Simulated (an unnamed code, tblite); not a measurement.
Removing and adding an electron: Nb(NEt)(OMe)3 (C₅H₁₄NNbO₃). The state is a singlet with charge 0. Geometry: r2SCAN-D4/def2-SVP. The unnamed code, gas phase; energy differences of separate SCF runs; the oxidised species was run as a doublet alone; the reduced species was run as a doublet alone.

```xyz
24

Nb    0.144    1.034   -0.225
N    -0.329   -0.518    0.482
C    -0.685   -1.794    1.011
C    -0.064   -2.950    0.228
H    -0.369   -1.861    2.071
H    -1.788   -1.903    1.016
H    -0.359   -3.922    0.657
H    -0.390   -2.921   -0.824
H     1.035   -2.883    0.244
O     2.001    0.948   -0.648
C     3.136    0.133   -0.638
H     3.405   -0.166   -1.667
H     2.973   -0.784   -0.042
H     3.994    0.679   -0.207
O    -0.208    2.397    1.060
C    -0.709    2.637    2.342
H    -1.030    1.702    2.836
H    -1.577    3.319    2.292
H     0.063    3.116    2.971
O    -0.896    1.294   -1.801
C    -1.880    0.727   -2.615
H    -2.207   -0.258   -2.233
H    -1.496    0.589   -3.642
H    -2.763    1.389   -2.668
```

In the def2 sets Nb takes a core potential; there is no spin–orbit coupling. The xTB rows come from tblite. Correlated methods freeze 9 core orbitals; core or outer-core shells of Nb are correlated, in sets that lack core-valence functions. Single mean-field runs in def2-TZVP are fitted with def2-universal-jkfit. HOMO above LUMO, or a gap near zero within one spin, warns that the state may not be the lowest or that an electron is smeared out.

| level | −HOMO (eV) | vertical IE (eV) | −LUMO (eV) | vertical EA (eV) | HOMO–LUMO gap (eV) | IE − EA (eV) | remarks |
| --- | --- | --- | --- | --- | --- | --- | --- |
| PBE-D4/def2-TZVP | 5.74 | 8.33 | 0.80 | -1.00 | 4.94 | 9.33 | HOMO above zero (-1 doublet), gap within one spin near zero (+1 doublet) |
| r2SCAN-D4/def2-TZVP | 5.98 | 8.45 | 0.66 | -1.22 | 5.32 | 9.67 | HOMO above zero (-1 doublet), gap within one spin near zero (+1 doublet) |
| PBE0-D4/def2-TZVP | 7.02 | 8.63 | -0.01 | -1.21 | 7.03 | 9.84 | HOMO above zero (-1 doublet) |
| ωB97M-V/def2-TZVP | 9.30 | 8.76 | -1.29 | -1.47 | 10.59 | 10.23 | HOMO above zero (-1 doublet) |

Task: Estimate the rows for GFN1-xTB, GFN2-xTB, r2SCAN0-D4/def2-TZVP, B2PLYP/def2-TZVP.

Result: 
```tsv
level	−HOMO (eV)	vertical IE (eV)	−LUMO (eV)	vertical EA (eV)	HOMO–LUMO gap (eV)	IE − EA (eV)	remarks
GFN1-xTB	10.27	12.92	7.41	4.86	2.85	8.05	–
GFN2-xTB	10.13	12.75	6.35	3.64	3.78	9.11	–
r2SCAN0-D4/def2-TZVP	7.20	8.61	-0.11	-1.30	7.31	9.90	HOMO above zero (-1 doublet)
B2PLYP/def2-TZVP	–	8.81	–	-1.29	–	10.10	test for broken spin undecided (singlet)
```

   A HOMO above zero means that the electron is unbound at that level or that self-interaction error raises the level; the energy of removing that electron tells which. Raw xTB energy differences between charge states are shifted by several eV; the methods need an empirical correction for them. Sets without diffuse functions give affinities that are too small. A negative affinity means that the extra electron isn't bound; its size then hangs on the basis.

Cost (inputs of 24 atoms), wall time on AMD EPYC 7R13: PBE-D4/def2-TZVP single point in the unnamed code (3 runs), 2.3 to 7.5 s each on one NVIDIA H100 GPU, with 2 threads; r2SCAN-D4/def2-TZVP single point in the unnamed code (3 runs), 2.6 to 8 s each on one NVIDIA H100 GPU, with 2 threads; PBE0-D4/def2-TZVP single point in the unnamed code (3 runs), 4 to 5.5 s each on one NVIDIA H100 GPU, with 2 threads; r2SCAN0-D4/def2-TZVP single point in the unnamed code (3 runs), 2.9 to 5.5 s each on one NVIDIA H100 GPU, with 2 threads; wB97M-V/def2-TZVP single point in the unnamed code (3 runs), 5.5 to 13 s each on one NVIDIA H100 GPU, with 2 threads. The hosts and some GPUs were shared, and the unnamed code was a development build.
